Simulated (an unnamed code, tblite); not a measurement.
Complexes of Pd with 8 d electrons: E(high spin) − E(low spin) (eV) at several levels, gas phase, relaxed structures; the unnamed code, xTB through tblite. Each state is relaxed at the level in the geometry column; the other columns are single points. Core potentials for Pd in the def2 sets, no spin–orbit coupling. xTB has no spin-polarisation term. Singlets are spin-restricted. Names give formal oxidation states. The structures are stationary points that may keep the symmetry of their start.

| species | state | geometry | GFN2-xTB | PBE-D4/def2-TZVP | r2SCAN-D4/def2-TZVP | PBE0-D4/def2-TZVP |
| --- | --- | --- | --- | --- | --- | --- |
| trans-PdMe2(CNMe)2 (C6H12N2Pd) | triplet − singlet | PBE-D4/def2-SVP | 1.88 | 1.59 | 1.56 | 1.72 |
| trans-PdH(PF3)2Br (P2PdHBrF6) | triplet − singlet | PBE0-D4/def2-SVP | 2.04 | 1.91 | 1.97 | 2.03 |
| trans-PdH2(CNMe)2 (C4H8N2Pd) | triplet − singlet | PBE-D4/def2-SVP | 2.68 | 1.65 | 1.64 | 1.76 |
| cis-PdMe2(SMe2)2 (C6H18PdS2) | triplet − singlet | PBE-D4/def2-SVP | 2.04 | 1.99 | 1.94 | 1.97 |
| trans-PdCl2(PF3)2 (P2PdCl2F6) | triplet − singlet | r2SCAN-D4/def2-SVP | 2.00 | 1.75 | 1.87 | 1.96 |
| trans-PdH2(NH3)2 (PdN2H8) | triplet − singlet | r2SCAN-D4/def2-SVP | 2.25 | 1.56 | 1.52 | 1.54 |
| Pd(dmpe)H2 (C6H18P2Pd) | triplet − singlet | PBE0-D4/def2-SVP | 2.76 | 2.23 | 2.23 | 2.30 |
| cis-PdBr2(CNMe)2 (C4H6Br2N2Pd) | triplet − singlet | PBE0-D4/def2-SVP | 1.53 | 1.70 | 1.62 | 1.65 |

Problem. Estimate the column for GFN1-xTB.

Solution. trans-PdMe2(CNMe)2 (C6H12N2Pd) 1.92; trans-PdH(PF3)2Br (P2PdHBrF6) 1.92; trans-PdH2(CNMe)2 (C4H8N2Pd) 2.49; cis-PdMe2(SMe2)2 (C6H18PdS2) 2.09; trans-PdCl2(PF3)2 (P2PdCl2F6) 1.97; trans-PdH2(NH3)2 (PdN2H8) 2.13; Pd(dmpe)H2 (C6H18P2Pd) 2.97; cis-PdBr2(CNMe)2 (C4H6Br2N2Pd) 1.74.

Over the 8 species that have every level, the mean is 2.15 at GFN1-xTB, 2.15 at GFN2-xTB, 1.80 at PBE-D4/def2-TZVP, 1.79 at r2SCAN-D4/def2-TZVP, 1.87 at PBE0-D4/def2-TZVP.

Cost: PBE0-D4/def2-SVP relaxation in the unnamed code (3 runs), 29 s to 1.9 min each on 4 to 6 threads. The hosts were shared with other jobs. The unnamed code was a development build.
